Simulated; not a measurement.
The numbers below are computed, except where a source is named.
Ti II, 21 electrons, occupied as [Ar] 3d2 4s1.

Code: a radial shooting solver on a logarithmic mesh with Libxc functionals. Model: scalar-relativistic Kohn-Sham, r2SCAN, spin-polarised, spherical densities, finite nucleus; open shells are filled with parallel spins first; meta-GGA in the generalised Kohn-Sham scheme; Fermi nuclear charge, rms radius 3.5921 fm.

Energy parts (hartree):
total: -853.53838
kinetic: 860.76873
electron-nucleus: -2023.54714
Hartree: 351.24920
exchange-correlation: -42.00917

Orbitals (lengths in bohr, moments of r in powers of bohr):
| orbital | occ. | eigenvalue (hartree) | <1/r> |
|---|---|---|---|
| 1s up | 1 | -179.9316 | 21.80 |
| 1s down | 1 | -179.9311 | 21.80 |
| 2s up | 1 | -20.27863 | 4.563 |
| 2s down | 1 | -20.25130 | 4.568 |
| 2p up | 3 | -16.77832 | 4.451 |
| 2p down | 3 | -16.75680 | 4.455 |
| 3s up | 1 | -2.68584 | 1.392 |
| 3s down | 1 | -2.59758 | 1.389 |
| 3p up | 3 | -1.77397 | 1.259 |
| 3p down | 3 | -1.68418 | 1.259 |
| 3d up | 2 | -0.44336 | 0.8920 |
| 3d down | 0 | -0.33702 | 0.9084 |
| 4s up | 1 | -0.41023 | 0.4135 |

The highest occupied level is 4s up at -11.163 eV. Summed over all electrons, <r^2> = 28.66 bohr^2, which gives a Langevin (diamagnetic) susceptibility term of -22.7 x 10^-6 cm^3/mol. Spin moment in Bohr magnetons: 3.

The calculation behind this took 0.16 s (wall time) on one thread (processor not recorded).
